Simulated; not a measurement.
Values are calculated unless marked as measured or tabulated.
Code: a radial shooting solver on a logarithmic mesh with Libxc functionals. Model: scalar-relativistic Kohn-Sham, LB94 model potential, spin-unpolarised, spherical densities, finite nucleus; Fermi nuclear charge, rms radius of each element as measured or else 0.836 A^(1/3) + 0.57 fm. Response by self-consistent Sternheimer equations with the Hartree and adiabatic LDA kernel, the relativistic mass of each level held fixed and spin-orbit coupling left out. For heavy and open-shell atoms this level of theory can miss by tens of per cent. Rank S, Os+, Ge+, Tb+, Np, Sm, Pb+, Sr+, Pr+ (NIST ground configurations) by static dipole polarisability, largest first.

Answer. Sm 135.3, Np 108.8, Pr+ 65.88, Sr+ 58.40, Tb+ 48.85, Os+ 23.26, Pb+ 21.90, S 20.06, Ge+ 15.83 bohr^3.

Cost: 9 timed runs behind this took 0.55 to 6 s of wall time each (median 1.6 s), on one thread (processor not recorded).
